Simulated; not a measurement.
Calculated with an electronic-structure code (gas phase, PBE0-D4/def2-TZVP geometries, no zero-point term in ΔE). CBS: MP2 limit from def2 TZ/QZ plus the TZ coupled-cluster correction, frozen cores. DFT in def2-TZVPP. B3LYP here is the variant with VWN-RPA as its local correlation; programs differ in this. Elements past krypton have def2 core potentials. For I, Sn outer-core shells are correlated without core-valence functions, which leaves a few kJ/mol of doubt a bond.

`[CH3][Sn]([F])([F])[Cl]` + `CC(C)I` → `[CH3][Sn]([F])([F])[I]` + `CC(C)Cl`  (formal exchange of groups at the Sn–Cl bond)

```tsv
level	ΔE (kcal/mol)	difference from CCSD(T)/CBS
r2SCAN-D4	-2.6	-0.8
PBE0-D4	-3.1	-1.3
r2SCANh-D4	-2.8	-1.0
ωB97X-V	-2.7	-0.9
ωB97M-V	-2.5	-0.7
B2PLYP	-2.1	-0.3
PBE-QIDH	-2.5	-0.7
revPBE	-2.8	-1.0
r2SCAN	-2.6	-0.8
PBE0	-3.3	-1.5
B3LYP	-2.9	-1.1
LC-ωPBE	-3.2	-1.4
CCSD(T)/def2-SVP	-3.1	-1.3
HF/def2-TZVPP	-3.3	-1.5
HF/def2-QZVPP	-3.3	-1.5
SCS-MP2/def2-QZVPP	-1.3	0.5
CCSD(T)/CBS	-1.8	0
```

Largest T1 diagnostic among the species: 0.013.

In def2-TZVPP, CCSD(T) changes the Hartree–Fock value by +2.7 kcal/mol (the triples alone add +0.4 kcal/mol) and MP2 changes it by +2.6 kcal/mol. Leaving LDA and LC-ωPBE aside and taking each functional with its dispersion term where it has one, the values, not all of them listed here, spread over 2.3 kcal/mol, from PBE0-D4 to B97M-V. LDA lies −0.8 kcal/mol from PBE without D4. At CCSD(T), def2-SVP lies −1.3 kcal/mol from the extrapolated value and def2-TZVPP +1.2 kcal/mol.

CCSD(T)/CBS has its own doubt, a few kJ/mol and more with outer-core shells, so smaller differences from it don't rank the levels.

Wall-clock times of runs on species here (8 to 11 atoms): LC-wPBE/def2-TZVPP single point (3 runs), 2.1 to 3.6 s each on 2 to 4 threads; CCSD(T)/def2-TZVPP single point (4 runs), 3.1 s to 6.8 min each on 2 to 4 threads, plus one NVIDIA H100 GPU for one of the runs. They ran on various AMD EPYC and Arm Neoverse processors. The hosts and some GPUs were shared, so the times are rough. The program was a development build.
